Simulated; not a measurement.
Neutral meitnerium, 109 electrons, occupied as [Hg] 5f14 6p5.5 6d7.5 7s2 (fractional occupations, a model configuration). Method: Dirac Kohn-Sham, PBE, spin-unpolarised, spherical densities, finite nucleus; open shells fill j = l - 1/2 first; Fermi nuclear charge, rms radius 6.02 fm (estimated from 0.836 A^(1/3) + 0.57 fm); computed with a radial shooting solver on a logarithmic mesh with Libxc functionals.

Normalised radial functions P(r) = r R(r) (large component), r in bohr:

| r | 6p3/2 |
|---|---|
| 0.0006361 | 0.0012 |
| 0.001036 | 0.0028 |
| 0.001688 | 0.0067 |
| 0.00275 | 0.0154 |
| 0.004444 | 0.0337 |
| 0.007239 | 0.0700 |
| 0.01179 | 0.1302 |
| 0.01906 | 0.1967 |
| 0.03105 | 0.1934 |
| 0.05058 | -0.0033 |
| 0.0824 | -0.2735 |
| 0.1332 | -0.0567 |
| 0.2169 | 0.3929 |
| 0.3534 | -0.2428 |
| 0.5711 | -0.3865 |
| 0.9303 | 0.8169 |
| 1.516 | 0.8695 |
| 2.469 | 0.2348 |
| 3.99 | 0.0178 |
| 6.5 | 0.0002 |
| 10.59 | 0.0000 |

6p3/2: eigenvalue -44.078 eV, 4 radial nodes at r = 0.0503, 0.140, 0.312, 0.674 bohr, <r> = 1.33 bohr, 90 % of the charge inside 1.90 bohr.

Timing: the run behind this took 0.3 s on one thread (processor not recorded).
